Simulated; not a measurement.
All-electron atom: Ac2+ in [Rn] 7s1.

All-electron calculation, scalar-relativistic Kohn-Sham, LDA (Slater exchange, Perdew-Wang correlation), spin-unpolarised, spherical densities, finite nucleus; Fermi nuclear charge, rms radius 5.6697 fm. Program: a radial shooting solver on a logarithmic mesh with Libxc functionals.

Energy parts (eV):
part                       energy
total                  -698729.02
kinetic                 809968.96
electron-nucleus      -1757870.09
Hartree                 260908.25
exchange-correlation    -11736.13

Orbitals (lengths in bohr, moments of r in powers of bohr):
1s: occ. 2; eigenvalue (eV) -106923.8; <r^4> 2.339e-07
2s: occ. 2; eigenvalue (eV) -19754.65; <r^4> 0.00003254
2p: occ. 6; eigenvalue (eV) -16609.18; <r^4> 0.00002866
3s: occ. 2; eigenvalue (eV) -4936.924; <r^4> 0.001152
3p: occ. 6; eigenvalue (eV) -4055.581; <r^4> 0.001341
3d: occ. 10; eigenvalue (eV) -3247.687; <r^4> 0.001032
4s: occ. 2; eigenvalue (eV) -1236.483; <r^4> 0.02381
4p: occ. 6; eigenvalue (eV) -947.9851; <r^4> 0.03263
4d: occ. 10; eigenvalue (eV) -643.3805; <r^4> 0.04167
4f: occ. 14; eigenvalue (eV) -315.4291; <r^4> 0.05186
5s: occ. 2; eigenvalue (eV) -276.8330; <r^4> 0.4570
5p: occ. 6; eigenvalue (eV) -189.4049; <r^4> 0.7586
5d: occ. 10; eigenvalue (eV) -94.4471; <r^4> 1.685
6s: occ. 2; eigenvalue (eV) -54.8305; <r^4> 11.40
6p: occ. 6; eigenvalue (eV) -34.0341; <r^4> 26.32
7s: occ. 1; eigenvalue (eV) -14.9582; <r^4> 313.9

The highest occupied level is 7s at -14.958 eV. For comparison, the ionisation energy in NIST's Atomic Spectra Database is 17.44 eV (semi-empirical). In exact Kohn-Sham theory the highest level is minus the ionisation energy, but local and semilocal functionals leave it too shallow, through self-interaction and a potential that decays too fast; potentials with the right tail come closer. The electron density at the nucleus is 5.286e+06 e/bohr^3 (large components only).

Beside tabulated values, note that spin-unpolarised runs miss the spin-polarisation part of the exchange energy of open shells, and scalar-relativistic runs lack spin-orbit coupling.

The calculation behind this needed 0.17 s of wall time on one thread (processor not recorded).
